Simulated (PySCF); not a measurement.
Isomers of C3H12OSi2. Method used: PySCF 2.14.0, PBE0-D3(BJ)/def2-SVP geometry optimisation, gas phase. One conformer each; no zero-point energy, no entropy. No frequencies were run at this level. Point groups hold within 0.08 Å.

Question: Rank from lowest to highest electronic energy at this level (kcal/mol).
A. `[CH3:1][CH2:2][Si@H:3]([CH3:4])[O:5][SiH3:6]` with C1–C2–Si3–C4 175°, C2–Si3–O5–Si6 -77°
B. `[CH3:1][CH2:2][Si@H:3]([SiH3:4])[O:5][CH3:6]` with C1–C2–Si3–Si4 176°, C2–Si3–O5–C6 -84°
C. `[CH3:1][CH:2]([CH3:3])[SiH2:4][O:5][SiH3:6]` with C1–C2–Si4–O5 57°
D. `[CH3:1][O:2][CH2:3][CH:4]([SiH3:5])[SiH3:6]` with C1–O2–C3–C4 176°, O2–C3–C4–Si5 -46°

Answer: A (0.0), C (11.8), B (42.7), D (74.0).

As drawn, the lowest has an Si–O bond, which the highest lacks.

```json
{"SMILES": "CC[Si@H](C)O[SiH3]", "E (Eh)": "-775.05196", "E rel (kcal/mol)": "0.0", "dipole (D)": "0.94", "point group": "C1", "A, B, C (MHz)": "2479, 1585, 1036"}
{"SMILES": "CC(C)[SiH2]O[SiH3]", "E (Eh)": "-775.03321", "E rel (kcal/mol)": "11.8", "dipole (D)": "1.00", "point group": "C1", "A, B, C (MHz)": "4450, 1093, 940.0"}
{"SMILES": "CC[Si@H]([SiH3])OC", "E (Eh)": "-774.98394", "E rel (kcal/mol)": "42.7", "dipole (D)": "1.65", "point group": "C1", "A, B, C (MHz)": "2537, 1478, 1003"}
{"SMILES": "COCC([SiH3])[SiH3]", "E (Eh)": "-774.93400", "E rel (kcal/mol)": "74.0", "dipole (D)": "1.75", "point group": "C1", "A, B, C (MHz)": "3065, 1319, 980.4"}
```

How do the relative energies change in single points at PBE0/pcSseg-1 (no added dispersion term) on the same geometries?

```
            SMILES  PBE0-D3(BJ)/def2-SVP (kcal/mol)  PBE0/pcSseg-1 (kcal/mol)  shift
CC[Si@H](C)O[SiH3]                              0.0                       0.0    0.0
CC(C)[SiH2]O[SiH3]                             11.8                      12.2   +0.4
CC[Si@H]([SiH3])OC                             42.7                      43.2   +0.5
COCC([SiH3])[SiH3]                             74.0                      76.2   +2.2
```

Each column counts from its own lowest isomer. The order is unchanged; the largest shift is 2.2 kcal/mol.

Wall-clock times with 18 atoms in the input: PBE0/pcSseg-1 NMR shielding (4 runs), 20 to 49 s each; PBE0-D3(BJ)/def2-SVP geometry optimisation (4 runs), 78 s to 3.7 min each. They ran on one thread of AMD EPYC (where recorded). Each time covers all that its run computed. Some hosts were shared with other jobs.
